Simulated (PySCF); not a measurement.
Dipole moment and polarisability of HC(GeH3)3

Species: HC(GeH3)3, CH10Ge3.
Geometry (PBE0-D3(BJ)/def2-SVP, Å), atoms numbered from 1 in this order:
```xyz
14
CH10Ge3 angstrom
C      0.3115    0.3619    0.1873
Ge     0.8785   -1.3380    0.9850
Ge     0.5165    0.3482   -1.7640
Ge    -1.5090    0.8556    0.7267
H      0.9874    1.1428    0.5765
H      0.7338   -1.2810    2.5188
H      2.3496   -1.6261    0.6253
H     -0.0016   -2.4802    0.4430
H      0.1211    1.7180   -2.3504
H      1.9794    0.0400   -2.1406
H     -0.3952   -0.7353   -2.3705
H     -1.6115    0.9048    2.2641
H     -1.8751    2.2374    0.1498
H     -2.5048   -0.1918    0.1922
```

Level: wB97X-D/def2-SVPD (PySCF), static field, nuclei fixed, core orbitals frozen in the response. The polarisability tensor in these axes (au):

```
x   105.75 -10.11  -5.08
y   -10.11 102.75  -5.84
z    -5.08  -5.84 111.53
```

Task: Give the principal values, the mean and the anisotropy Δα = √{½[(α1 − α2)² + (α2 − α3)² + (α1 − α3)²]}.

Result: Principal values 91.09, 114.44 and 114.49 au; mean 106.67 au = 15.81 Å³ = 17.59 × 10⁻⁴⁰ C²·m²/J; Δα = 23.37 au (22 % of the mean).

Task: What is the dipole moment, and where does it point?

Result: (0.36, 0.42, 0.21) D, 0.59 D in size, pointing from the negative to the positive side. Measured along this direction, the outermost atoms are H11, H8 and H14 at the negative end and H5 at the positive end.

Task: What would n − 1 = 2πNα be for an ideal gas of these molecules at 298.15 K and 1 atm, electronic part alone?

Result: N = p/kT = 2.4615 × 10¹⁹ cm⁻³, so n − 1 = 2π × N × 15.81 × 10⁻²⁴ cm³ = 2445 × 10⁻⁶ at long wavelengths.

Task: In TDDFT the mean static polarisability is Σ f/ω² over all singlet excitations (ω in hartree). How much of it do the 15 lowest give? Their energies (eV) and oscillator strengths: 7.64, 0.0144; 7.65, 0.0141; 8.18, 0.2738; 8.19, 0.3172; 8.22, 0.0566; 8.25, 0.0001; 8.30, 0.0749; 8.31, 0.1147; 8.42, 0.0152; 8.45, 0.0001; 8.51, 0.0014; 8.58, 0.0372; 8.58, 0.0390; 8.66, 0.0001; 8.67, 0.0002.

Result: They add up to 10.49 au, 9.8 % of the 106.67 au; the largest single term is 3.50 au, from the state at 8.19 eV. Terms in order: 0.18, 0.18, 3.03, 3.50, 0.62, 0.00, 0.80, 1.23, 0.16, 0.00, 0.01, 0.37, 0.39, 0.00, 0.00 au. Higher excitations give the rest. The strengths listed sum to 0.959.

Task: How large is μ²/3kT at 500 K beside α?

Result: In Gaussian units μ²/3kT = 1.69 Å³ against 15.81 Å³, a ratio of 0.11; the Debye molar polarisation (4π/3)N_A(α + μ²/3kT) is 44.1 cm³/mol, leaving out the vibrational part.

Isolated species at its PBE0-D3(BJ)/def2-SVP geometry, gas phase. The calculation is non-relativistic, for germanium too.

These values come from a run that also computed excited states and ΔSCF ions. Hardware: one thread, Arm Neoverse V2 (aarch64), no GPU, shared host with 192 logical CPUs at a one-minute load of 183. Cost: 3.5 min of wall time (with the writing of density and orbital grids), 1.3 GiB resident at most.
